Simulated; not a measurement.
Geometry (Å), basis def2-TZVPD:
```xyz
1

Cs     0.00000     0.00000     0.00000
```

Output of a run of the program:

```
Functional definition: r2SCAN
integrals: 0.02 GiB planned
201 factors; their error is unknown
mean field: 0.10 GiB planned
mean field evaluation 1: about -548.6374 eV, gradient 3.0e-1 eV
mean field evaluation 2: about -548.6381 eV, gradient 1.0e-1 eV
mean field evaluation 4: about -548.6294 eV, gradient 4.6e-2 eV
mean field evaluation 8: about -548.6294 eV, gradient 2.2e-4 eV
mean field evaluation 16: about -546.9433 eV, gradient 1.8e0 eV
mean field evaluation 32: about -548.6294 eV, gradient 5.0e-4 eV
mean field -548.62937525 eV, -20.1617576660 hartree, gradient 4.7e-6 eV, S^2 0.000000; 3 other end points of the search recorded, 0 dependent functions left out
reference -548.62938284 eV, -20.1617579449 hartree; 5, 5 occupied and 27, 27 virtual orbitals, 201 factors
Total energy: -548.62938284 eV, -20.1617579449 hartree
```

Problem. Write an input that produces this run.

Solution. This is not unique; one that fits is 
Input:
```yaml
crystal:
  periodic: [false, false, false]
  atoms:
    - {symbol: Cs, position_ang: [0.00000000, 0.00000000, 0.00000000]}
basis:
  gaussian:
    orbitals: def2-TZVPD
hamiltonian:
  xc: {name: r2SCAN}
total_charge: -1
scf: {lower_state_search: full}
```
